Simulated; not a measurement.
Problem. Predict a relaxed structure of Co2(CO)6(mu-HCCCl) (C8HClCo2O6), charge 0, singlet, at PBE-D4/def2-SVP.

Solution. 
```xyz
18

Co    0.903    0.620    0.577
C     1.291    1.589    2.006
O     1.534    2.219    2.945
C     1.386    1.755   -0.737
O     1.676    2.496   -1.574
C     2.215   -0.623    0.659
O     3.041   -1.428    0.727
Co   -0.799   -0.683   -0.654
C    -2.458   -1.298   -0.699
O    -3.543   -1.698   -0.716
C    -0.715    0.167   -2.241
O    -0.675    0.729   -3.250
C     0.126   -2.221   -0.872
O     0.716   -3.208   -0.991
C    -0.651   -0.349    1.271
H    -0.873   -0.919    2.180
C    -1.032    0.779    0.603
Cl   -2.141    2.073    0.766
```
Point group Cs (tolerance 0.1 Å). This is one stationary point.

The restricted singlet is unstable towards broken spin symmetry in Hartree–Fock (as tested in another run); at PBE-D4/def2-SVP this wasn't settled.

The PBE-D4/def2-SVP relaxation behind this (18 atoms in its input) took 13 s of wall time on one NVIDIA H100 GPU, with 2 threads of AMD EPYC 7R13. The host and GPU were shared, and the program was a development build.
